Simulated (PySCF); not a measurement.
C4H12BN.
Atom-mapped SMILES: `[CH3:1][B:2]([CH3:3])[N:4]([CH3:5])[CH3:6]` (hydrogens: H7, H8, H9 on C1; H10, H11, H12 on C3; H13, H14, H15 on C5; H16, H17, H18 on C6)

Linear response at PBE0/def2-SVPD (PySCF, frozen core in the response, non-relativistic). Isolated species at its PBE0-D3(BJ)/def2-SVP geometry, gas phase.

Static isotropic polarisability: 74.55 au (11.05 Å³), principal values 59.6, 77.2, 86.8 au.

Question: What is the polarisability at 1064 nm and at the sodium D line?

Answer: 75.15 au at 1064 nm (+0.8 %), 76.57 au at 589.3 nm (+2.7 %). The rise at 589.3 nm is 3.37 times that at 1064 nm; a pure ω² law gives 3.26. The lowest singlet lies at 200 nm, shorter than both wavelengths.

Question: What is the isotropic C6 coefficient between two such molecules, C6 = (3/π)∫α(iω)² dω?

Answer: 2343 au (Eh·bohr⁶) by a ten-point quadrature over imaginary frequencies, which is 1400 eV·Å⁶ or 135 J·nm⁶/mol.

Question: Which effective excitation energy ω̄ makes London's formula C6 = (3/4)α²ω̄ exact here?

Answer: ω̄ = 4·C6/(3α²) = 0.562 Eh = 15.3 eV. A one-pole form α(ω) = α/(1 − ω²/ω̄²) fitted to the 1064 nm value gives 13.0 eV. London's choice of the ionisation energy (8.82 eV, ΔSCF at the same level) gives C6 = 1350 au, 42 % too low.

Question: How anisotropic is the static polarisability, by Δα² = ½[(α1 − α2)² + (α2 − α3)² + (α3 − α1)²]?

Answer: Δα = 23.9 au, or 0.32 of the isotropic value.

Question: What three-body coefficient follows from the one-pole estimate C9 = (3/4)·α·C6?

Answer: 131000 au. This is an estimate from the two numbers above, not a computed integral.

Question: What n − 1 at the D line would an ideal gas of it have at 273.15 K and 1 atm (2.6868 × 10¹⁹ cm⁻³), by n − 1 = 2π·N·α′?

Answer: 19.16 × 10⁻⁴, a formal value whether or not that pressure can be reached.

Question: What molar refraction at the D line follows from R = (4π/3)·N_A·α′, with α′ the polarisability volume?

Answer: α′ = 11.35 Å³ gives R = 28.62 cm³/mol, for isolated, non-vibrating species.

The values belong to the conformer `[CH3:1][B:2]([CH3:3])[N:4]([CH3:5])[CH3:6]`: C1–B2–N4–C5 -179°.

Time and hardware: of two timed runs behind this (TDDFT PBE0/def2-SVPD; inputs of 18 atoms), the shorter took 62 s of wall time and the longer 74 s, on one thread (processor not recorded).
